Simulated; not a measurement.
Nudged elastic band run: F3H5NPSi

input.yaml

```yaml
crystal:
  periodic: [false, false, false]
  atoms:
    - { symbol: Si, position_ang: [-0.515645, 0.723937, 0.189233] }
    - { symbol: "N", position_ang: [-0.465693, 0.385463, 1.825375] }
    - { symbol: H, position_ang: [-0.896636, 0.959225, 2.516838] }
    - { symbol: H, position_ang: [0.144075, -0.308159, 2.203707] }
    - { symbol: F, position_ang: [-0.204793, -0.583182, -0.628567] }
    - { symbol: F, position_ang: [0.512698, 1.800669, -0.323218] }
    - { symbol: F, position_ang: [-1.930115, 1.275875, -0.213855] }
    - { symbol: P, position_ang: [1.876614, -2.725184, 1.250044] }
    - { symbol: H, position_ang: [2.736646, -3.680586, 1.808951] }
    - { symbol: H, position_ang: [2.663928, -2.458088, 0.123039] }
    - { symbol: H, position_ang: [1.024022, -3.641169, 0.621553] }
basis:
  gaussian: { orbitals: "6-31G*" }
hamiltonian:
  xc: hf
neb:
  order_check: false
  images: 9
  f_tol: 0.05
  max_iterations: 60
  final_atoms:
    - { symbol: Si, position_ang: [0.44029334, -0.25412065, -0.32189195] }
    - { symbol: "N", position_ang: [-0.00442945, -0.43641739, 2.54191815] }
    - { symbol: H, position_ang: [-0.95274859, -0.7397144, 2.66398516] }
    - { symbol: H, position_ang: [0.01283871, 0.55498434, 2.69332481] }
    - { symbol: F, position_ang: [0.65211205, -0.04797277, -1.87800661] }
    - { symbol: F, position_ang: [0.75888256, 1.165693, 0.28946418] }
    - { symbol: F, position_ang: [-1.10515083, -0.52549555, -0.15675603] }
    - { symbol: P, position_ang: [1.82523664, -1.87213841, 0.32444002] }
    - { symbol: H, position_ang: [0.85880857, -2.7255343, 0.86612449] }
    - { symbol: H, position_ang: [1.9163153, -2.51403044, -0.91963024] }
    - { symbol: H, position_ang: [0.54294269, -0.85645242, 3.27012801] }
  initial_path:
    images:
      - { positions_ang: [[-0.515645, 0.723937, 0.189233], [-0.465693, 0.385463, 1.825375], [-0.896636, 0.959225, 2.516838], [0.144075, -0.308159, 2.203707], [-0.204793, -0.583182, -0.628567], [0.512698, 1.800669, -0.323218], [-1.930115, 1.275875, -0.213855], [1.876614, -2.725184, 1.250044], [2.736646, -3.680586, 1.808951], [2.663928, -2.458088, 0.123039], [1.024022, -3.641169, 0.621553]] }
      - { positions_ang: [[-0.40176821, 0.59192325, 0.15790297], [-0.35300554, 0.30775316, 1.90052065], [-0.87522264, 0.7255102, 2.56209089], [0.31657069, -0.21243305, 2.30664185], [0.14331181, -0.47790252, -0.60906908], [0.29352011, 1.72853146, -0.3469474], [-1.70848059, 0.79215487, -0.27443655], [1.7367674, -2.58713924, 1.14553759], [2.24423407, -3.5690263, 1.56581354], [2.59378641, -2.41830751, 0.07951108], [0.9553875, -3.13226332, 0.88553446]] }
      - { positions_ang: [[-0.28789142, 0.4599095, 0.12657294], [-0.24031809, 0.23004332, 1.9756663], [-0.85380928, 0.49179541, 2.60734378], [0.48906638, -0.1167071, 2.40957671], [0.49141662, -0.37262304, -0.58957117], [0.07434221, 1.65639391, -0.37067679], [-1.48684619, 0.30843474, -0.3350181], [1.5969208, -2.44909448, 1.04103118], [1.75182214, -3.45746659, 1.32267608], [2.52364481, -2.37852702, 0.03598316], [0.886753, -2.62335765, 1.14951591]] }
      - { positions_ang: [[-0.17401463, 0.32789574, 0.09524292], [-0.12763063, 0.15233349, 2.05081194], [-0.83239592, 0.25808061, 2.65259666], [0.66156207, -0.02098115, 2.51251156], [0.83952143, -0.26734356, -0.57007325], [-0.14483568, 1.58425637, -0.39440619], [-1.26521178, -0.17528539, -0.39559965], [1.4570742, -2.31104972, 0.93652477], [1.25941022, -3.34590689, 1.07953862], [2.45350322, -2.33874654, -0.00754477], [0.8181185, -2.11445197, 1.41349737]] }
      - { positions_ang: [[-0.06013784, 0.19588199, 0.06391289], [-0.01494318, 0.07462365, 2.12595759], [-0.81098256, 0.02436582, 2.69784955], [0.83405776, 0.0747448, 2.61544642], [1.18762624, -0.16206409, -0.55057533], [-0.36401357, 1.51211883, -0.41813558], [-1.04357737, -0.65900551, -0.45618119], [1.31722761, -2.17300496, 0.83201836], [0.76699829, -3.23434719, 0.83640116], [2.38336162, -2.29896605, -0.05107269], [0.749484, -1.6055463, 1.67747882]] }
      - { positions_ang: [[0.05373895, 0.06386824, 0.03258286], [0.09774428, -0.00308619, 2.20110324], [-0.7895692, -0.20934898, 2.74310244], [1.00655345, 0.17047075, 2.71838127], [1.53573106, -0.05678461, -0.53107741], [-0.58319146, 1.43998129, -0.44186498], [-0.82194297, -1.14272564, -0.51676274], [1.17738101, -2.0349602, 0.72751195], [0.27458636, -3.12278749, 0.5932637], [2.31322003, -2.25918556, -0.09460061], [0.6808495, -1.09664062, 1.94146028]] }
      - { positions_ang: [[0.13104983, 0.00027046, -0.0383121], [0.07730953, -0.08975243, 2.26926622], [-0.82220508, -0.31542206, 2.72727899], [0.8078105, 0.24737347, 2.71336998], [1.35900726, -0.05502224, -0.80046325], [-0.31477666, 1.38512363, -0.29559915], [-0.87858454, -1.01927963, -0.4447614], [1.30695213, -2.00239584, 0.64689757], [0.3914308, -3.04333685, 0.64783586], [2.23383908, -2.31015454, -0.25960654], [0.65326814, -1.04860298, 2.20719383]] }
      - { positions_ang: [[0.20836071, -0.06332731, -0.10920707], [0.05687479, -0.17641867, 2.3374292], [-0.85484096, -0.42149515, 2.71145553], [0.60906756, 0.32427619, 2.70835869], [1.18228345, -0.05325987, -1.06984909], [-0.04636185, 1.33026597, -0.14933331], [-0.93522611, -0.89583361, -0.37276006], [1.43652326, -1.96983148, 0.56628318], [0.50827524, -2.96388621, 0.70240802], [2.15445814, -2.36112351, -0.42461246], [0.62568677, -1.00056534, 2.47292737]] }
      - { positions_ang: [[0.28567159, -0.12692509, -0.18010203], [0.03644004, -0.26308491, 2.40559219], [-0.88747683, -0.52756823, 2.69563208], [0.41032461, 0.4011789, 2.70334739], [1.00555965, -0.05149751, -1.33923493], [0.22205295, 1.27540831, -0.00306748], [-0.99186768, -0.77238759, -0.30075872], [1.56609439, -1.93726712, 0.4856688], [0.62511969, -2.88443558, 0.75698017], [2.07507719, -2.41209249, -0.58961839], [0.59810541, -0.9525277, 2.73866092]] }
      - { positions_ang: [[0.36298246, -0.19052287, -0.25099699], [0.01600529, -0.34975115, 2.47375517], [-0.92011271, -0.63364131, 2.67980862], [0.21158166, 0.47808162, 2.6983361], [0.82883585, -0.04973514, -1.60862077], [0.49046776, 1.22055066, 0.14319835], [-1.04850926, -0.64894157, -0.22875738], [1.69566551, -1.90470277, 0.40505441], [0.74196413, -2.80498494, 0.81155233], [1.99569625, -2.46306147, -0.75462431], [0.57052405, -0.90449006, 3.00439447]] }
      - { positions_ang: [[0.44029334, -0.25412065, -0.32189195], [-0.00442945, -0.43641739, 2.54191815], [-0.95274859, -0.7397144, 2.66398516], [0.01283871, 0.55498434, 2.69332481], [0.65211205, -0.04797277, -1.87800661], [0.75888256, 1.165693, 0.28946418], [-1.10515083, -0.52549555, -0.15675603], [1.82523664, -1.87213841, 0.32444002], [0.85880857, -2.7255343, 0.86612449], [1.9163153, -2.51403044, -0.91963024], [0.54294269, -0.85645242, 3.27012801]] }
```

Command:

```bash
$ dft run input.yaml --threads 2 --pin off --max-ram 3072MiB --backend cpu --events-out ev --progress --plain --runs-dir out
```

Output, in part (warnings, iteration lines, the closing report on the highest movable image, with atoms numbered from 0):

```
NEB end point (image 0): max|allowed force component| = 1.212e-2 eV/Å (the criterion of neb.relax_end_points is 1.000e-2)
NEB end point (image 10): max|allowed force component| = 1.441e-2 eV/Å (the criterion of neb.relax_end_points is 1.000e-2)
NEB iter   1: max|band force component| = 9.939e1 eV/Å  barrier→ = 31.2618 eV  barrier← = 30.6704 eV  Δτ_max = 0.2000 Å  (373 SCF iters)
NEB iter   2: max|band force component| = 3.292e1 eV/Å  barrier→ = 9.0504 eV  barrier← = 8.4590 eV  Δτ_max = 0.2000 Å  (293 SCF iters)
NEB iter   3: max|band force component| = 1.835e1 eV/Å  barrier→ = 4.0613 eV  barrier← = 3.4698 eV  Δτ_max = 0.2000 Å  (278 SCF iters)
NEB iter   4: max|band force component| = 8.292e0 eV/Å  barrier→ = 3.1277 eV  barrier← = 2.5363 eV  Δτ_max = 0.2000 Å  (276 SCF iters)
NEB iter   5: max|band force component| = 3.803e0 eV/Å  barrier→ = 2.8954 eV  barrier← = 2.3039 eV  Δτ_max = 0.2000 Å  (276 SCF iters)
NEB iter   6: max|band force component| = 2.643e0 eV/Å  barrier→ = 3.1667 eV  barrier← = 2.5753 eV  Δτ_max = 0.2000 Å  (273 SCF iters)
NEB iter   7: max|band force component| = 9.079e0 eV/Å  barrier→ = 3.4399 eV  barrier← = 2.8485 eV  Δτ_max = 0.1008 Å  (286 SCF iters)
NEB iter   8: max|band force component| = 3.675e0 eV/Å  barrier→ = 3.2687 eV  barrier← = 2.6772 eV  Δτ_max = 0.2000 Å  (280 SCF iters)
NEB iter   9: max|band force component| = 1.179e0 eV/Å  barrier→ = 3.4342 eV  barrier← = 2.8428 eV  Δτ_max = 0.1999 Å  (273 SCF iters)
NEB iter  10: max|band force component| = 2.223e0 eV/Å  barrier→ = 3.2989 eV  barrier← = 2.7074 eV  Δτ_max = 0.1017 Å  (266 SCF iters)
NEB iter  11: max|band force component| = 1.445e0 eV/Å  barrier→ = 3.1156 eV  barrier← = 2.5242 eV  Δτ_max = 0.1009 Å  (275 SCF iters)
NEB iter  12: max|band force component| = 1.268e0 eV/Å  barrier→ = 2.9737 eV  barrier← = 2.3823 eV  Δτ_max = 0.0999 Å  (274 SCF iters)
NEB iter  13: max|band force component| = 1.371e0 eV/Å  barrier→ = 2.8450 eV  barrier← = 2.2535 eV  Δτ_max = 0.0503 Å  (270 SCF iters)
NEB iter  14: max|band force component| = 1.341e0 eV/Å  barrier→ = 2.7919 eV  barrier← = 2.2005 eV  Δτ_max = 0.0502 Å  (266 SCF iters)
NEB iter  15: max|band force component| = 1.712e0 eV/Å  barrier→ = 2.7350 eV  barrier← = 2.1436 eV  Δτ_max = 0.0503 Å  (280 SCF iters)
NEB iter  16: max|band force component| = 2.169e0 eV/Å  barrier→ = 2.7087 eV  barrier← = 2.1172 eV  Δτ_max = 0.1005 Å  (261 SCF iters)
NEB iter  17: max|band force component| = 2.626e0 eV/Å  barrier→ = 2.5846 eV  barrier← = 1.9932 eV  Δτ_max = 0.2000 Å  (277 SCF iters)
NEB iter  18: max|band force component| = 3.551e0 eV/Å  barrier→ = 2.6449 eV  barrier← = 2.0534 eV  Δτ_max = 0.2000 Å  (269 SCF iters)
NEB iter  19: max|band force component| = 1.709e0 eV/Å  barrier→ = 2.1294 eV  barrier← = 1.5380 eV  Δτ_max = 0.2000 Å  (268 SCF iters)
NEB iter  20: max|band force component| = 6.211e-1 eV/Å  barrier→ = 1.9027 eV  barrier← = 1.3112 eV  Δτ_max = 0.2000 Å  (269 SCF iters)
NEB iter  21: max|band force component| = 9.122e-1 eV/Å  barrier→ = 1.9454 eV  barrier← = 1.3540 eV  Δτ_max = 0.1001 Å  (255 SCF iters)
NEB iter  22: max|band force component| = 6.910e-1 eV/Å  barrier→ = 1.8400 eV  barrier← = 1.2486 eV  Δτ_max = 0.1003 Å  (271 SCF iters)
NEB iter  23: max|band force component| = 8.033e-1 eV/Å  barrier→ = 1.7874 eV  barrier← = 1.1960 eV  CI = image 7  Δτ_max = 0.1007 Å  (279 SCF iters)
NEB iter  24: max|band force component| = 7.682e-1 eV/Å  barrier→ = 1.8965 eV  barrier← = 1.3051 eV  CI = image 7  Δτ_max = 0.2000 Å  (280 SCF iters)
NEB iter  25: max|band force component| = 1.162e0 eV/Å  barrier→ = 2.3436 eV  barrier← = 1.7521 eV  CI = image 7  Δτ_max = 0.1002 Å  (276 SCF iters)
NEB iter  26: max|band force component| = 1.200e0 eV/Å  barrier→ = 2.4444 eV  barrier← = 1.8530 eV  CI = image 7  Δτ_max = 0.2000 Å  (279 SCF iters)
NEB iter  27: max|band force component| = 1.525e0 eV/Å  barrier→ = 3.0451 eV  barrier← = 2.4536 eV  CI = image 7  Δτ_max = 0.2000 Å  (276 SCF iters)
NEB iter  28: max|band force component| = 1.428e0 eV/Å  barrier→ = 3.2871 eV  barrier← = 2.6957 eV  CI = image 7  Δτ_max = 0.2000 Å  (278 SCF iters)
NEB iter  29: max|band force component| = 1.371e0 eV/Å  barrier→ = 3.4448 eV  barrier← = 2.8533 eV  CI = image 7  Δτ_max = 0.1008 Å  (277 SCF iters)
NEB iter  30: max|band force component| = 7.967e-1 eV/Å  barrier→ = 3.3626 eV  barrier← = 2.7712 eV  CI = image 7  Δτ_max = 0.1255 Å  (279 SCF iters)
NEB iter  31: max|band force component| = 4.753e-1 eV/Å  barrier→ = 3.2621 eV  barrier← = 2.6706 eV  CI = image 7  Δτ_max = 0.1993 Å  (271 SCF iters)
NEB iter  32: max|band force component| = 6.940e-1 eV/Å  barrier→ = 3.2174 eV  barrier← = 2.6259 eV  CI = image 7  Δτ_max = 0.0995 Å  (273 SCF iters)
NEB iter  33: max|band force component| = 4.445e-1 eV/Å  barrier→ = 3.1838 eV  barrier← = 2.5923 eV  CI = image 7  Δτ_max = 0.1005 Å  (268 SCF iters)
NEB iter  34: max|band force component| = 2.854e-1 eV/Å  barrier→ = 3.1513 eV  barrier← = 2.5599 eV  CI = image 7  Δτ_max = 0.1006 Å  (267 SCF iters)
NEB iter  35: max|band force component| = 4.692e-1 eV/Å  barrier→ = 3.1201 eV  barrier← = 2.5286 eV  CI = image 7  Δτ_max = 0.0502 Å  (272 SCF iters)
NEB iter  36: max|band force component| = 3.074e-1 eV/Å  barrier→ = 3.1030 eV  barrier← = 2.5115 eV  CI = image 7  Δτ_max = 0.1003 Å  (272 SCF iters)
NEB iter  37: max|band force component| = 3.757e-1 eV/Å  barrier→ = 3.0776 eV  barrier← = 2.4862 eV  CI = image 7  Δτ_max = 0.0502 Å  (270 SCF iters)
NEB iter  38: max|band force component| = 4.149e-1 eV/Å  barrier→ = 3.0602 eV  barrier← = 2.4688 eV  CI = image 7  Δτ_max = 0.0502 Å  (251 SCF iters)
NEB iter  39: max|band force component| = 2.969e-1 eV/Å  barrier→ = 3.0572 eV  barrier← = 2.4657 eV  CI = image 7  Δτ_max = 0.0505 Å  (261 SCF iters)
NEB iter  40: max|band force component| = 3.100e-1 eV/Å  barrier→ = 3.0533 eV  barrier← = 2.4619 eV  CI = image 7  Δτ_max = 0.0251 Å  (260 SCF iters)
NEB iter  41: max|band force component| = 1.634e-1 eV/Å  barrier→ = 3.0503 eV  barrier← = 2.4588 eV  CI = image 7  Δτ_max = 0.0504 Å  (261 SCF iters)
NEB iter  42: max|band force component| = 3.991e-1 eV/Å  barrier→ = 3.0501 eV  barrier← = 2.4586 eV  CI = image 7  Δτ_max = 0.0251 Å  (251 SCF iters)
NEB iter  43: max|band force component| = 1.050e-1 eV/Å  barrier→ = 3.0493 eV  barrier← = 2.4579 eV  CI = image 7  Δτ_max = 0.0367 Å  (262 SCF iters)
NEB iter  44: max|band force component| = 7.759e-2 eV/Å  barrier→ = 3.0490 eV  barrier← = 2.4576 eV  CI = image 7  Δτ_max = 0.0261 Å  (258 SCF iters)
NEB iter  45: max|band force component| = 6.996e-2 eV/Å  barrier→ = 3.0489 eV  barrier← = 2.4574 eV  CI = image 7  Δτ_max = 0.0131 Å  (255 SCF iters)
NEB iter  46: max|band force component| = 1.218e-1 eV/Å  barrier→ = 3.0486 eV  barrier← = 2.4571 eV  CI = image 7  Δτ_max = 0.0065 Å  (242 SCF iters)
NEB iter  47: max|band force component| = 3.820e-2 eV/Å  barrier→ = 3.0485 eV  barrier← = 2.4570 eV  CI = image 7  Δτ_max = 0.0000 Å  (515 SCF iters)
Total energy: -26814.95521508 eV, -985.4314283246 hartree
Atom 0 at    -0.104275     0.236742     0.142267 Å, force     0.020016    -0.032407     0.024452 eV/Å
Atom 1 at     0.234861    -0.121464     1.895700 Å, force    -0.010779     0.001693    -0.013262 eV/Å
Atom 2 at    -0.612395    -0.178453     2.442818 Å, force     0.000347     0.004964     0.001612 eV/Å
Atom 3 at     0.832282     0.572841     2.321290 Å, force     0.000636     0.003242    -0.001325 eV/Å
Atom 4 at     1.185960     0.536465    -0.666182 Å, force     0.011114     0.009816    -0.006081 eV/Å
Atom 5 at    -0.771786     1.652971     0.331937 Å, force    -0.017737     0.029988    -0.004196 eV/Å
Atom 6 at    -1.246035    -0.643375    -0.432431 Å, force    -0.009687    -0.003578    -0.002393 eV/Å
Atom 7 at     1.302086    -2.531637     0.548683 Å, force    -0.001926    -0.003019     0.001880 eV/Å
Atom 8 at     0.746941    -3.818059     0.555581 Å, force     0.000915     0.002823    -0.000360 eV/Å
Atom 9 at     2.646101    -2.866164     0.337619 Å, force    -0.002064     0.000956    -0.000754 eV/Å
Atom 10 at     0.731362    -1.091066     1.895817 Å, force     0.009166    -0.014479     0.000428 eV/Å
Dipole moment:    -0.443366     1.071906     0.975637 e Å
```

The forces met the threshold. Neighbouring images differ by up to 2.8 eV, so the band resolves the path poorly. A vibrational analysis at the climbing image gives one clearly imaginary mode, 354i cm⁻¹: a first-order saddle point. The orbitals stay closed-shell, which can raise the energy where a bond breaks towards radicals; this wasn't checked here.

Final band (atoms are numbered from 1 in the order of the input):

```csv
image,path coordinate (Å),energy (eV),Si1–N2 (Å),P8–H11 (Å),Si1–P8 (Å)
0,0.00,0.00,1.67,1.40,4.33
1,1.50,0.00,1.67,1.40,4.42
2,2.99,0.01,1.67,1.40,4.23
3,4.49,0.06,1.67,1.40,4.52
4,5.99,0.09,1.68,1.40,4.60
5,7.48,0.10,1.68,1.40,4.60
6,8.98,0.22,1.68,1.40,3.75
7,10.48,3.05,1.82,2.05,3.13
8,12.10,1.70,2.00,2.49,2.38
9,13.72,1.00,2.60,2.88,2.25
10,15.35,0.59,2.90,3.37,2.23
```

Time of the run: 19 min on 2 threads of Arm Neoverse N1, on a shared host, peak memory 0.23 GiB.
